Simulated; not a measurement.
The gradient vanishes at this geometry of [NbO2Cl2]− (point group C2v).

```xyz
5

Nb     0.2351     0.2351     0.0439
O      1.9409     0.0628     0.1855
O      0.0628     1.9409     0.1855
Cl    -2.2957     0.0567    -0.2075
Cl     0.0567    -2.2957    -0.2075
```
Charge -1, spin multiplicity 1.

Q: A frequency calculation with PBE0-D3(BJ)/def2-TZVPD with def2 ECPs, restricted as run follows. What does it show?

A: First-order saddle, 179i cm⁻¹. Harmonic wavenumbers (cm⁻¹): 179i, 97, 154, 179, 242, 285, 392, 934, 984. The lowest imaginary mode moves mainly O2, O3. Stepping along it and relaxing lowers the energy by 2.70 eV: the bonds are kept, in a shape that is tetrahedral (that point against this one: Cl–Nb 2.39 against 2.55 Å; sorted bond angles differing by up to 60°), and the point group is then C2v (minimum). The finite-difference Hessian keeps the D3 coordination weights fixed.
